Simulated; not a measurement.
The same ligand exchange along the group B, Al, Ga, In.

Computed with an electronic-structure code on PBE0-D4/def2-TZVP structures; ΔE is electronic, products minus reactants. CCSD(T)/CBS adds triple-zeta CCSD(T) − MP2 to the extrapolated MP2 energy (def2 sets, frozen cores). This one scheme is used for every species. Functionals use def2-TZVPP. def2 core potentials past Kr. For Ga, In outer-core shells are correlated without core-valence functions, which leaves a few kJ/mol of doubt a bond. Scalar relativity is left out up to krypton. One conformer a species, not always the lowest.

```tsv
reaction	PBE0-D4 (kJ/mol)
`CCB(O)O` + `O[SiH3]` → `OB(O)O[SiH3]` + `CC`	-125
`C[CH2][Al]([OH])[OH]` + `O[SiH3]` → `[OH][Al]([OH])[O][SiH3]` + `CC`	-162
`C[CH2][Ga]([OH])[OH]` + `O[SiH3]` → `[OH][Ga]([OH])[O][SiH3]` + `CC`	-77
`C[CH2][In]([OH])[OH]` + `O[SiH3]` → `[OH][In]([OH])[O][SiH3]` + `CC`	-50
```

Give the CCSD(T)/CBS values in the same order. (An estimate is asked.)

The program gave: -128, -170, -78, -57 kJ/mol.

Largest T1 diagnostic: 0.016, for `[OH][In]([OH])[O][SiH3]`.

Wall-clock times of runs on species here: PBE0-D4/def2-TZVP vibrational analysis (8 runs), 20 s to 4.5 min each. They ran on 2 to 4 threads of various Arm Neoverse and Intel Xeon processors (where recorded). Some shared hosts; development build.
